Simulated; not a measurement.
Li III, 1 electrons, occupied as 1s1. All-electron calculation, non-relativistic Kohn-Sham, BLYP, spin-unpolarised, spherical densities, point nucleus; without spin polarisation the odd electron is poorly described. Program: a radial shooting solver on a logarithmic mesh with Libxc functionals.

Radial electron density D(r) = 4 pi r^2 rho(r):

r (bohr),D(r) (e/bohr)
0.03889,0.1265
0.04527,0.1649
0.0527,0.2136
0.06135,0.2747
0.07142,0.3501
0.08315,0.4418
0.0968,0.5511
0.1127,0.6782
0.1312,0.8216
0.1527,0.9773
0.1778,1.138
0.207,1.294
0.241,1.429
0.2805,1.528
0.3266,1.573
0.3802,1.549
0.4461,1.444
0.5194,1.271
0.6046,1.045
0.7039,0.7950
0.8195,0.5523
0.954,0.3457
1.111,0.1921
1.293,0.09307
1.505,0.03845
1.752,0.01314
2.04,0.003567

D(r) has 1 maximum, at r = 0.334 bohr.

Timing: the calculation behind this took 0.02 s (wall time) on one thread (processor not recorded).
